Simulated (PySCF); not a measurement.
From results back to the method.

Species: (Me)2Al-S-SiH3, C₂H₉AlSSi.
Bonds: Al1–C2, Al1–C3, Al1–S4, S4–Si5. Hydrogens: H6, H7, H8 on C2; H9, H10, H11 on C3; H12, H13, H14 on Si5.

The closed-shell ground state was solved 3 times with PySCF (density fitting, gas phase), always in the pcSseg-1 (pcSseg-2 on Al) basis (170 functions), with these functionals: B3LYP, PBE and PBE0. Geometry: PBE0-D3(BJ)/def2-SVP, one conformer, isolated molecule.

```tsv
row	total energy (Eh)	HOMO (eV)	LUMO (eV)	dipole (D)
P	-1011.3184	-7.48	-0.74	1.96
Q	-1011.2186	-6.31	-1.48	1.87
R	-1011.8715	-7.21	-0.91	1.88
```

Question: Which functional belongs to which row?

Answer: P = PBE0, Q = PBE, R = B3LYP. By rising HOMO–LUMO gap: PBE (GGA) 4.83 eV; B3LYP (global hybrid, 20 % exact exchange) 6.30 eV; PBE0 (global hybrid, 25 % exact exchange) 6.74 eV. Total energies of different functionals aren't bounds to one another; each is stationary for its own functional.

Run times: 3 timed runs behind this (inputs of 14 atoms) took 43 to 88 s of wall time each, on one thread of Intel Xeon at 2.5 GHz. The hosts were shared with other jobs.
